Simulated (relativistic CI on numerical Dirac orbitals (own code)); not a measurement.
Method of calculation: Dirac-Coulomb-Breit CI, orbitals from a KLI potential per configuration, model QED, unscaled Slater integrals (own radial code, finite nucleus).

The strongest absorption lines from the ground level of an ion, among the configurations computed and to levels below about 1580 eV (vacuum wavelength in nm, gf): 0.84434 (0.81), 0.84446 (1.7), 0.84685 (0.85), 2.1632 (4.5), 2.1950 (5), 2.1968 (7.1), 2.7768 (1.6), 2.7787 (1.2).

(1) Which ion is it?
A. Ds LXIV
B. Ds LXVIII
C. Ds LXVI
D. Db LXI

## Answers

(1) C. Ds LXVI has 45 electrons and the ground level 4s²4p⁶4d⁹ ²D5/2; the strongest line goes to 4s²4p⁶4d⁸4f ²F°7/2. The pattern of lines fixes the number of electrons, and along that sequence the line energies rise steadily with the charge (about as its square where n changes within one kind of shell, about linearly where n is kept but much faster in heavy ions where fine structure, which grows about as Z⁴, sets the gap, and irregularly where shells cross), which fixes Z. Configurations outside the model, such as inner-shell arrays, can give stronger lines. At this charge energies of transitions that change n are usually good to better than 1 %, and those within a shell (Δn = 0) to a few per cent.

LS names give the leading component of a level, which can be under half, so a name can repeat, a term be missing and a line seem to break the LS rules.

The run behind this took 1.8 s of wall time on one thread of Arm Neoverse V2. The host was shared with other jobs.
